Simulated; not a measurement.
Gas-phase electronic energies from the program, PBE0-D4/def2-TZVP geometries. CCSD(T)/CBS adds triple-zeta CCSD(T) − MP2 to the extrapolated MP2 energy (def2 sets, frozen cores). Functionals use def2-TZVPP. B3LYP here is the variant with VWN-RPA as its local correlation; programs differ in this. For Br outer-core shells are correlated without core-valence functions, which leaves a few kJ/mol of doubt a bond. Scalar relativity is left out up to krypton. Each species was taken in one conformer, which may not be the lowest.

Reaction (ligand exchange at a B–O bond): `BOC[SiH2]Br` + `NC(=O)S` → `BNC(=O)S` + `OC[SiH2]Br`

`BOC[SiH2]Br`:

Cartesian coordinates in Å:
```
B -0.791 1.809 0.497
O -0.173 0.718 0.979
C 0.817 0.028 0.235
Si 0.141 -1.614 -0.401
Br -1.567 -1.185 -1.753
H -0.464 2.268 -0.565
H -1.646 2.285 1.183
H 1.669 -0.169 0.895
H 1.175 0.635 -0.604
H -0.354 -2.458 0.709
H 1.192 -2.317 -1.175
```

`NC(=O)S`:

Z-matrix (Å, degrees):
```
N
C 1 1.357
H 1 1.003 2 121.6
H 1 1.007 2 115.9 3 155.6
O 2 1.202 1 124.3 3 -164.2
S 2 1.794 1 116.6 3 17.0
H 6 1.343 2 98.6 1 5.4
```

`BNC(=O)S`:

Z-matrix (Å, degrees):
```
B
N 1 1.411
H 1 1.193 2 116.8
H 1 1.187 2 119.5 3 -180.0
C 2 1.392 1 125.6 3 180.0
H 2 1.010 1 119.8 3 0.1
S 5 1.790 2 111.3 1 -179.6
O 5 1.194 2 125.0 1 0.4
H 7 1.340 5 93.2 2 -179.9
```

`OC[SiH2]Br`:

```xyz
9

O    -0.080   -0.539    1.662
C     0.344    0.446    0.740
Si    0.135   -0.111   -1.047
Br   -2.003   -0.727   -1.250
H    -0.987   -0.782    1.447
H     1.408    0.622    0.931
H    -0.167    1.406    0.897
H     0.392    0.985   -2.013
H     0.959   -1.300   -1.366
```

```json
{"level": "PBE-D4", "ΔE (kJ/mol)": "19.2", "difference from CCSD(T)/CBS": "-1.5"}
{"level": "r2SCAN-D4", "ΔE (kJ/mol)": "20.9", "difference from CCSD(T)/CBS": "0.2"}
{"level": "PBE0-D4", "ΔE (kJ/mol)": "19.5", "difference from CCSD(T)/CBS": "-1.2"}
{"level": "ωB97X-V", "ΔE (kJ/mol)": "22.6", "difference from CCSD(T)/CBS": "1.9"}
{"level": "B2PLYP", "ΔE (kJ/mol)": "22.4", "difference from CCSD(T)/CBS": "1.7"}
{"level": "PBE", "ΔE (kJ/mol)": "18.3", "difference from CCSD(T)/CBS": "-2.4"}
{"level": "r2SCAN", "ΔE (kJ/mol)": "20.6", "difference from CCSD(T)/CBS": "-0.1"}
{"level": "PBE0", "ΔE (kJ/mol)": "18.6", "difference from CCSD(T)/CBS": "-2.1"}
{"level": "B3LYP", "ΔE (kJ/mol)": "22.9", "difference from CCSD(T)/CBS": "2.2"}
{"level": "HF/def2-TZVPP", "ΔE (kJ/mol)": "26.0", "difference from CCSD(T)/CBS": "5.3"}
{"level": "MP2/def2-TZVPP", "ΔE (kJ/mol)": "19.9", "difference from CCSD(T)/CBS": "-0.8"}
{"level": "SCS-MP2/def2-TZVPP", "ΔE (kJ/mol)": "21.1", "difference from CCSD(T)/CBS": "0.4"}
{"level": "CCSD/def2-TZVPP", "ΔE (kJ/mol)": "20.8", "difference from CCSD(T)/CBS": "0.1"}
{"level": "CCSD(T)/def2-TZVPP", "ΔE (kJ/mol)": "19.8", "difference from CCSD(T)/CBS": "-0.9"}
{"level": "SCS-MP2/def2-QZVPP", "ΔE (kJ/mol)": "21.9", "difference from CCSD(T)/CBS": "1.2"}
{"level": "HF/CBS(def2)", "ΔE (kJ/mol)": "27.1", "difference from CCSD(T)/CBS": "6.4"}
{"level": "CCSD(T)/CBS", "ΔE (kJ/mol)": "20.7", "difference from CCSD(T)/CBS": "0"}
```

Largest T1 diagnostic among the species: 0.016.

In def2-TZVPP, CCSD(T) changes the Hartree–Fock value by −6.1 kJ/mol (the triples alone add −1.0 kJ/mol) and MP2 changes it by −6.0 kJ/mol.

CCSD(T)/CBS has its own doubt, a few kJ/mol and more with outer-core shells, so smaller differences from it don't rank the levels.

Wall times of runs on species here (7 to 11 atoms): PBE-D4/def2-TZVPP single point (4 runs), 1.1 to 2.3 s each; PBE0-D4/def2-TZVPP single point (4 runs), 1.4 to 2.8 s each; wB97X-V/def2-TZVPP single point (4 runs), 3.3 to 7.5 s each; MP2/def2-QZVPP single point (4 runs), 11 to 19 s each; CCSD(T)/def2-TZVPP single point (4 runs), 36 s to 2 min each; PBE0-D4/def2-TZVP vibrational analysis (3 runs), 62 s to 1.7 min each. They ran on 2 to 4 threads of various AMD EPYC, Arm Neoverse and Intel Xeon processors (where recorded). Some hosts were shared, so the times are rough. The program was a development build.
